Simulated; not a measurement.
Reactions of CH5BOSe, SMILES `CB(O)[SeH]`.

Computed with an electronic-structure code on PBE0-D4/def2-TZVP structures; ΔE is electronic, products minus reactants. CBS: MP2 limit from def2 TZ/QZ plus the TZ coupled-cluster correction, frozen cores. This one scheme is used for every species. Double bonds are as drawn, so ΔE can hold a change between cis and trans. Functionals use def2-TZVPP. Elements past krypton have def2 core potentials. For Br, Ge, I, Mg, Se outer-core shells are correlated without core-valence functions, which leaves a few kJ/mol of doubt a bond. Scalar relativity is left out up to krypton. One conformer a species, not always the lowest.

```csv
reaction,r2SCAN-D4 (kJ/mol),MP2/CBS(def2) (kJ/mol),B2PLYP (kJ/mol),ωB97X-V (kJ/mol),CCSD(T)/CBS(def2) (kJ/mol)
`CB(O)[SeH]` + HCl → `CB(Cl)[SeH]` + H₂O,34,24,37,37,31
`CB(O)[SeH]` + `OCS` → `CB(O)SCO` + H₂Se,-21,-14,-14,-17,-15
`CB(O)[SeH]` + `[NH2][Mg][Br]` → `NB(O)[SeH]` + `[CH3][Mg][Br]`,-18,-17,-20,-18,-19
`CB(O)[SeH]` + `CC[SiH2]PO` → `CCB(C)O` + `OP[SiH2][SeH]`,-5,-3,-5,-5,-5
`CB(O)[SeH]` + `C=C[SiH2][GeH3]` → `C=CB(O)[SeH]` + `C[SiH2][GeH3]`,-5,-6,-5,-4,-5
`CB(O)[SeH]` + `C[SiH](Cl)I` → `CB(Cl)[SeH]` + `C[SiH](O)I`,33,32,33,35,33
`CB(O)[SeH]` + `C/C=C\F` → `CB(O)/C=C/F` + `C[SeH]`,53,56,50,51,54
`CB(O)[SeH]` + `BC[SiH2]CC` → `BCB(C)O` + `CC[SiH2][SeH]`,-3,-3,-4,-5,-4
`CB(O)[SeH]` + CH₃NH₂ → `CNB(C)O` + H₂Se,-45,-40,-47,-47,-44
`CB(O)[SeH]` + `C[O][GeH2][CH3]` → `C[O][GeH]([CH3])[SeH]` + `CBO`,-6,-8,-8,-7,-7
```

Largest T1 diagnostic: 0.013, for `CB(O)/C=C/F`.

Wall times of runs on species here (2 to 16 atoms): PBE0-D4/def2-TZVPP single point (29 runs), 0.2 to 15 s each on 2 to 4 threads, plus one NVIDIA H100 GPU for 2 of the runs; PBE0-D4/def2-TZVP vibrational analysis (18 runs), 0.8 s to 3.1 min each on 2 to 4 threads. They ran on various AMD EPYC, Arm Neoverse and Intel Xeon processors (where recorded). Some hosts and some GPUs were shared with other jobs. The program was a development build.
